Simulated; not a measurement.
Input:

Input:
```yaml
crystal:
  periodic: [false, false, false]
  atoms:
    - {symbol: Pb, position_ang: [-0.08065742, 0.00289427, 1.61940852]}
    - {symbol: Pb, position_ang: [0.11077609, 0.01546953, -1.59479689]}
    - {symbol: H, position_ang: [1.75371072, -0.03925322, 1.87820746]}
    - {symbol: H, position_ang: [-1.72325542, -0.03610117, -1.85406105]}
basis:
  gaussian:
    orbitals: def2-TZVP
hamiltonian:
  xc: b3lyp
  dispersion: d3bj
relax: {f_tol: 0.002, max_steps: 150}
```

Task: What final total energy does it print?

Result: -387.09516 Eh (B3LYP-D3(BJ)/def2-TZVP, with the def2 core potential on Pb). This is the energy of singlet Pb₂H₂ in the doubly bridged butterfly structure, Pb(μ-H)₂Pb: the trans-bent HPbPbH start rearranges during the relaxation. The basis has 112 functions. The run takes about 50 core-seconds (a rough figure).
